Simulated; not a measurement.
Species: Pa85+. Configuration: [He] 2s2 2p2. Calculated with a radial shooting solver on a logarithmic mesh with Libxc functionals: scalar-relativistic Kohn-Sham, r2SCAN, spin-polarised, spherical densities, finite nucleus; open shells are filled with parallel spins first (spin-orbit coupling, left out, can overturn this in heavy ions); meta-GGA in the generalised Kohn-Sham scheme; Fermi nuclear charge, rms radius 5.6995 fm.

Radial electron density D(r) = 4 pi r^2 rho(r):

```
   r/bohr * D(r) (the largest magnitude, 123, reaches the edge; | marks zero)
 0.001054 |         *
 0.001277 |           *
 0.001535 |               *
 0.001845 |                  *
 0.002236 |                       *
 0.002688 |                            *
  0.00323 |                                  *
 0.003883 |                                       *
 0.004705 |                                             *
 0.005656 |                                                  *
 0.006798 |                                                     *
 0.008171 |                                                      *
 0.009901 |                                                    *
   0.0119 |                                                *
  0.01431 |                                         *
   0.0172 |                                   *
  0.02083 |                             *
  0.02504 |                           *
   0.0301 |                            *
  0.03648 |                               *
  0.04384 |                                 *
   0.0527 |                              *
  0.06335 |                       *
  0.07676 |              *
  0.09226 |      *
   0.1109 |  *
   0.1333 |*
   0.1615 *
   0.1942 *
```

D(r) has 2 maxima, at r = 0.00804, 0.0435 bohr, and minima at 0.0257 bohr, inside which lie 2.17 electrons.

Cost: the run behind this needed 0.06 s (wall time) on one thread (processor not recorded).
